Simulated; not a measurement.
Values are calculated unless marked as measured or tabulated.
Task: The table gives one normalised radial function P(r) = r R(r) of Ac38+ in [Kr] 4d8 4f5 5s2 (r in bohr). Code: a radial shooting solver on a logarithmic mesh with Libxc functionals. Model: scalar-relativistic Kohn-Sham, LDA (Slater exchange, Perdew-Wang correlation), spin-polarised, spherical densities, finite nucleus; open shells are filled with parallel spins first (spin-orbit coupling, left out, can overturn this in heavy ions); Fermi nuclear charge, rms radius 5.6697 fm.

r         P
0.001787   0.0260
0.002624   0.0479
0.003852   0.0874
0.005656   0.1566
0.008303   0.2715
0.01219    0.4458
0.0179     0.6677
0.02628    0.8538
0.03858    0.7997
0.05664    0.2492
0.08315   -0.7252
0.1221    -1.2284
0.1792    -0.1650
0.2631     1.6392
0.3863     1.8497
0.5672     0.7013
0.8327     0.0789
1.222      0.0017
1.795      0.0000

Which n and l does it have? It may be an empty orbital.

Result: n = 4, l = 1: the number of nodes gives n - l - 1 = 2, the rise at small r (about r^(l+1), flatter next to the nucleus through relativity) gives l, and the extent must fit the shell. The curve is that of 4p down; the table hardly tells the two spins apart. 4p down: eigenvalue -2286.6 eV, 2 radial nodes at r = 0.0630, 0.185 bohr, <r> = 0.341 bohr, 90 % of the charge inside 0.489 bohr.

The calculation behind this took 0.28 s on one thread (processor not recorded).
